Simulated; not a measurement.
Task: Species: the lawrencium ion Lr2+. Configuration: [Rn] 5f14 7s1. Calculated with a radial shooting solver on a logarithmic mesh with Libxc functionals: scalar-relativistic Kohn-Sham, BLYP, spin-polarised, spherical densities, point nucleus; open shells are filled with parallel spins first (spin-orbit coupling, left out, can overturn this in heavy ions). Some entries of the table are withheld. Estimate them.

| orbital | occ. | eigenvalue (eV) | <r^2> (bohr^2) | <1/r> (bohr^-1) |
|---|---|---|---|---|
| 1s up | 1 | -154379.3 | 0.0001855 | 154.8 |
| 1s down | 1 | -154379.3 | 0.0001855 | 154.8 |
| 2s up | 1 | -30219.04 | 0.002731 | 36.47 |
| 2s down | 1 | -30219.03 | 0.002731 | 36.47 |
| 2p up | 3 | -23845.78 | 0.002641 | 27.99 |
| 2p down | 3 | -23845.77 | 0.002641 | 27.99 |
| 3s up | 1 | -7904.092 | 0.01760 | 13.22 |
| 3s down | 1 | -7904.088 | 0.01760 | 13.22 |
| 3p up | 3 | -6181.703 | 0.02000 | 10.90 |
| 3p down | 3 | -6181.699 | 0.02000 | 10.90 |
| 3d up | 5 | -4963.492 | 0.01685 | 9.952 |
| 3d down | 5 | -4963.488 | 0.01685 | 9.952 |
| 4s up | 1 | -2152.130 | 0.07943 | 5.788 |
| 4s down | 1 | -2152.122 | 0.07943 | 5.788 |
| 4p up | 3 | -1593.576 | 0.09659 | 4.888 |
| 4p down | 3 | -1593.567 | 0.09659 | 4.888 |
| 4d up | 5 | -1129.308 | 0.1043 | 4.401 |
| 4d down | 5 | -1129.298 | 0.1043 | 4.401 |
| 4f up | 7 | -668.9149 | 0.09724 | 4.059 |
| 4f down | 7 | -668.9055 | 0.09724 | 4.059 |
| 5s up | 1 | -516.1194 | 0.3190 | 2.696 |
| 5s down | 1 | -516.1092 | 0.3190 | 2.696 |
| 5p up | 3 | -335.5608 | 0.4181 | 2.260 |
| 5p down | 3 | -335.5500 | 0.4181 | 2.260 |
| 5d up | 5 | -174.2437 | 0.5596 | 1.903 |
| 5d down | 5 | -174.2249 | 0.5595 | 1.903 |
| 6s up | 1 | -87.4308 | 1.529 | (1) |
| 6s down | 1 | -87.3725 | 1.527 | (2) |
| 6p up | 3 | -46.0524 | (3) | 0.8617 |
| 6p down | 3 | -45.8996 | (4) | 0.8643 |
| 5f up | 7 | (5) | 1.190 | 1.347 |
| 5f down | 7 | (6) | 1.182 | 1.349 |
| 7s up | 1 | -18.7041 | 9.825 | 0.4209 |
| 7s down | 0 | -18.1037 | 9.894 | 0.4202 |

Result: 
(1) 6s up <1/r> (bohr^-1): 1.142
(2) 6s down <1/r> (bohr^-1): 1.142
(3) 6p up <r^2> (bohr^2): 2.536
(4) 6p down <r^2> (bohr^2): 2.518
(5) 5f up eigenvalue (eV): -27.9856
(6) 5f down eigenvalue (eV): -27.9302

The calculation behind this needed 0.38 s on one thread (processor not recorded).
